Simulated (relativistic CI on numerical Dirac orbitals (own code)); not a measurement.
# Slater and spin-orbit integrals, Ac¹⁴⁺

Calculated at this level of theory: Dirac-Coulomb-Breit CI, KLI orbitals optimised for each configuration, model QED, unscaled Slater integrals (own radial code, finite nucleus).

Slater integrals F^k, G^k are unscaled and averaged over j, outside the closed core [Kr] 4d10; ζ comes from projecting the Hamiltonian with its Breit term on Σ l·s of the shell.

- 4f¹⁴5s²5p⁶5d⁷: F^2(5d,5d) = 118290, F^4(5d,5d) = 81206, ζ(5d) = 22529 cm⁻¹; <r>(5d) = 0.892, <r^2>(5d) = 0.8947 (bohr units).
- 4f¹⁴5s²5p⁶5d⁶5f: F^2(5d,5d) = 118530, F^4(5d,5d) = 81373, ζ(5d) = 22781, F^2(5d,5f) = 100530, F^4(5d,5f) = 67082, G^1(5d,5f) = 122370, G^3(5d,5f) = 77243, G^5(5d,5f) = 55811, ζ(5f) = 2291.9 cm⁻¹; <r>(5d) = 0.8897, <r^2>(5d) = 0.8903, <r>(5f) = 1.094, <r^2>(5f) = 1.358 (bohr units).
- 4f¹⁴5s²5p⁵5d⁸: ζ(5p) = 241880, F^2(5d,5d) = 118460, F^4(5d,5d) = 81320, F^2(5p,5d) = 123720, G^1(5p,5d) = 152850, G^3(5p,5d) = 97120, ζ(5d) = 22744 cm⁻¹; <r>(5p) = 0.7766, <r^2>(5p) = 0.6755, <r>(5d) = 0.8905, <r^2>(5d) = 0.8917 (bohr units).

Task: Give the Racah parameters of the d shell in 4f¹⁴5s²5p⁶5d⁷.

Result: B = F²/49 − 5F⁴/441 = 1493 cm⁻¹ and C = 35F⁴/441 = 6445 cm⁻¹.

In this model ζ of a weakly bound d, f or g electron outside closed shells comes out too small, for d by up to a factor of two or three and at times with the wrong sign; that of an outer p electron is too small as well.

Averages of the first 10 configurations, taken without configuration mixing, which lowers the lowest level and can move excited configurations by several eV; other configurations of the list can lie among them:

```tsv
Configuration	Parity	States	Average energy above the lowest level (eV)
4f¹⁴5s²5p⁶5d⁷	even	120	11.1
4f¹⁴5s²5p⁶5d⁶5f	odd	2940	113.1
4f¹⁴5s²5p⁵5d⁸	odd	270	123.3
4f¹⁴5s²5p⁶5d⁶6s	even	420	83.3
4f¹⁴5s²5p⁴5d⁹	even	150	237.4
4f¹⁴5s²5p⁶5d⁶6p	odd	1260	114.6
4f¹⁴5s²5p⁶5d⁵6s²	even	252	158.8
4f¹⁴5s²5p⁶5d⁶5g	even	3780	189.1
4f¹⁴5s5p⁶5d⁸	even	90	215.0
4f¹⁴5s²5p⁶5d⁵5f6s	odd	7056	187.0
```

Run time: the calculation behind this took 1.8 s on one thread (processor not recorded).
